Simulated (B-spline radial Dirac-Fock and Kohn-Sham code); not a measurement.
**Run log: Fr⁴⁺**

ΔSCF core binding energies without Breit or QED terms, calculated with a B-spline atomic structure program. Keys: rel is the Hamiltonian (dirac, or spin-free x2c and nr, where L3 and M5 stand for the whole 2p and 3d shells), method is hf or an exchange,correlation pair (spin-unpolarised, also for the hole states), nuc the nuclear model, radius_factor scales its radius, rmax is the box in bohr, h the logarithmic mesh step, order the B-spline order, points the quadrature points per cell, c_factor scales the speed of light, and damp, ndamp, maxit and tol steer the iteration. The run stops when the commutator error falls below 10·tol·max(1, Z/10), or the numerical noise floor, and the energy has settled to about 1e-8 Ha; the virial ratio is −V/T.

Input (task.json):

```json
{"items": [{"Z": 87, "q": 4, "cfg": [[1, 0, 2], [2, 0, 2], [2, 1, 6], [3, 0, 2], [3, 1, 6], [3, 2, 10], [4, 0, 2], [4, 1, 6], [4, 2, 10], [4, 3, 14], [5, 0, 2], [5, 1, 6], [5, 2, 10], [6, 0, 2], [6, 1, 3]], "A": 223, "rrms": 5.6951, "do": "settings", "holes": ["K", "L3", "M5"],
  "settings": [{"rel": "dirac", "method": "hf", "nuc": "fermi", "radius_factor": 1.0, "rmax": 45.0, "h": 0.3, "order": 8, "points": 10, "c_factor": 1.0, "maxit": 60, "damp": 0.2, "ndamp": 3, "tol": 1e-08}]}]}
```

Command: `python xray2_run.py task.json out`

Ground-state iterations:

```
iter   energy (Ha)        error
   1   -24300.83203816  2.76e+00
   2   -24304.14418634  1.57e-01
   3   -24304.34748560  2.65e-02
   4   -24304.35338523  1.13e-02
   5   -24304.35386502  7.70e-03
   6   -24304.35429457  1.83e-04
   7   -24304.35429506  2.35e-05
   8   -24304.35429507  1.46e-06
   9   -24304.35429507  1.62e-07
```

The ground state converged in 9 iterations, with total energy -24304.35430 Ha, virial ratio 1.84038 and highest orbital energy -50.56 eV. ΔSCF binding energies: K (1s) 101780.0 eV, L3 (2p3/2) 15123.1 eV, M5 (3d5/2) 3050.6 eV.
